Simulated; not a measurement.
Mn(C5H4F)2 (C₁₀H₈F₂Mn) was relaxed with r2SCAN-D4 (def2-SVP) in these states: neutral doublet, neutral quartet, neutral sextet. The geometries follow in no particular order.

A:

```xyz
21

Mn    0.0177   -0.0030   -0.0010
C    -1.0711   -1.8088    0.5020
F    -2.1353   -2.2824   -0.1456
C     0.2716   -2.0995    0.1586
C     1.0955   -1.3728    1.0855
C     0.2307   -0.6197    1.9541
C    -1.1275   -0.8788    1.5677
H     0.5909   -2.7775   -0.6331
H     2.1838   -1.4239    1.1442
H     0.5448    0.0070    2.7903
H    -2.0381   -0.4791    2.0145
C    -0.5828    2.0344   -0.4299
F    -1.4230    2.7689    0.2987
C     0.8123    1.9447   -0.1992
C     1.3305    1.0379   -1.1879
C     0.2262    0.5621   -1.9770
C    -0.9738    1.1736   -1.4829
H     1.3672    2.5000    0.5572
H     2.3832    0.7935   -1.3379
H     0.2892   -0.1153   -2.8301
H    -1.9920    1.0389   -1.8484
```

B:

```xyz
21

Mn   -0.1783   -0.2575    0.3323
C     0.4550   -0.9982   -1.8005
F     1.6341   -0.7657   -2.3762
C     0.2327   -2.0343   -0.8317
C    -1.1548   -1.9535   -0.4727
C    -1.6963   -0.7751   -1.0853
C    -0.6869   -0.2126   -1.9561
H     0.9474   -2.8142   -0.5687
H    -1.6898   -2.6490    0.1749
H    -2.7341   -0.4438   -1.0333
H    -0.7669    0.6943   -2.5551
C     0.2666    2.0418    0.4550
F    -0.1244    2.9493   -0.4390
C    -0.5848    1.5250    1.4892
C     0.2120    0.5900    2.2316
C     1.4552    0.4263    1.5350
C     1.4947    1.3806    0.4482
H    -1.5745    1.9072    1.7395
H    -0.0896    0.0755    3.1447
H     2.2935   -0.1936    1.8552
H     2.2892    1.5072   -0.2870
```

C:

```xyz
21

Mn    0.272    0.481    0.388
C    -2.101   -0.259    0.072
F    -2.469   -1.543    0.015
C    -1.966    0.485    1.267
C    -1.510    1.790    0.881
C    -1.365    1.806   -0.542
C    -1.720    0.518   -1.046
H    -2.202    0.135    2.272
H    -1.393    2.646    1.548
H    -1.078    2.670   -1.145
H    -1.690    0.176   -2.081
C     1.290   -1.173   -1.198
F     0.760   -1.475   -2.388
C     2.178   -0.098   -0.966
C     2.460   -0.104    0.441
C     1.725   -1.177    1.036
C     0.981   -1.837    0.011
H     2.588    0.573   -1.721
H     3.185    0.535    0.948
H     1.765   -1.475    2.086
H     0.290   -2.673    0.121
```

Q: Judge from the bond lengths which geometry belongs to which state (an estimate).

A: A is the neutral doublet (Mn1–C12 2.167 Å, Mn1–C2 2.168 Å, Mn1–C7 2.131 Å); B is the neutral quartet (Mn1–C12 2.345 Å, Mn1–C2 2.345 Å, Mn1–C7 2.345 Å); C is the neutral sextet (Mn1–C12 2.508 Å, Mn1–C2 2.505 Å, Mn1–C7 2.455 Å).

Time and hardware: 3 timed runs behind this (r2SCAN-D4/def2-SVP relaxation; inputs of 21 atoms) took 2.3 to 13 min of wall time each, on 8 threads of Arm Neoverse N1. Launch command: `dft run in.yaml --threads 8 --pin off --events-out ev --progress --plain --max-ram 19148MiB`. The hosts were shared, so the times are rough. The program was a development build.
